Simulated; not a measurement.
Results of a calculation; reference values are marked as such.
The helium ion He+, 1 electrons, occupied as 2s1 (not the ground configuration). Code: a radial shooting solver on a logarithmic mesh with Libxc functionals. Model: non-relativistic Kohn-Sham, RPBE, spin-polarised, spherical densities, point nucleus; open shells are filled with parallel spins first.

Unscreened Slater integrals over Kohn-Sham orbitals (hartree). They are taken over the spin-up orbitals. Empty in this configuration: 1s.

| integral | value |
|---|---|
| F0(2s,2s) | 0.31210 |
| F0(2s,1s) | 0.43297 |
| G0(2s,1s) | 0.043997 |
| F0(1s,1s) | 1.3382 |

Run time: the calculation behind this took 0.06 s (wall time) on one thread (processor not recorded).
